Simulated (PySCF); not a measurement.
# Electronic structure of Pu⁸⁰⁺ (plutonium, charge +80) at the UHF level

Configuration: [Ne] 3s2 3p2, high-spin 3P determinant. Calculation: PySCF 2.14, in an even-tempered Gaussian basis (16 s from 29 bohr⁻², ratio 2.5; 10 p from 37 bohr⁻², ratio 2.5; 4 d from 140 bohr⁻², ratio 2.7; 4 f from 210 bohr⁻², ratio 2.7); no relativity, point nucleus.

- Total energy: -18465.433021 hartree
- One-electron energy: -19603.1126 hartree
- Hartree (Coulomb) energy: 1319.2514 hartree
- Exchange energy: -181.5719 hartree
- Kinetic energy: 18465.46256 hartree
- ⟨S²⟩: 2.0004
- ⟨L²⟩: 2.001
- Sum of ⟨r⟩: 1.103 bohr
- Sum of ⟨r²⟩: 0.1381 bohr²
- Traceless quadrupole moment −½Σ⟨3z² − r²⟩ along its main axis: 0.00984 e·bohr²

```tsv
shell	electrons	mean orbital energy (hartree)	spread (hartree)	rms radius, mean of both spins (bohr)
1s α	1	-4161.70802	0	0.0186
1s β	1	-4160.98620	0	0.0186
2s α	1	-944.14838	0	0.0717
2s β	1	-943.68542	0	0.0717
2p α	3	-924.95222	0.35613	0.0614
2p β	3	-924.13661	0.51304	0.0614
3s α	1	-396.67800	0	0.166
3s β	1	-394.18593	0	0.166
3p α	2	-389.54751	0	0.157
```

A non-relativistic calculation at this Z misses sizeable relativistic shifts. Spin-orbit coupling is strong in this species (close to jj coupling), so the high-spin LS determinant is a model state, not a physical level.

Spin-orbit constants ζ (cm⁻¹) from the X2C one-electron operator on these orbitals (non-relativistic here): bare nucleus, nucleus screened by l(l+1)(2l+1)/3 electrons, and screened by the Breit-Pauli mean field of the electrons.

```csv
shell,bare,screened nucleus,mean field
2p,12810000,12530000,12410000
3p,3249000,3179000,3148000
```

To first order the Landé constant is A = 1574000 cm⁻¹, so the lowest level has J = 0 and lies 390 eV below the centre of the term. This holds in LS coupling only, and this species is close to jj coupling.
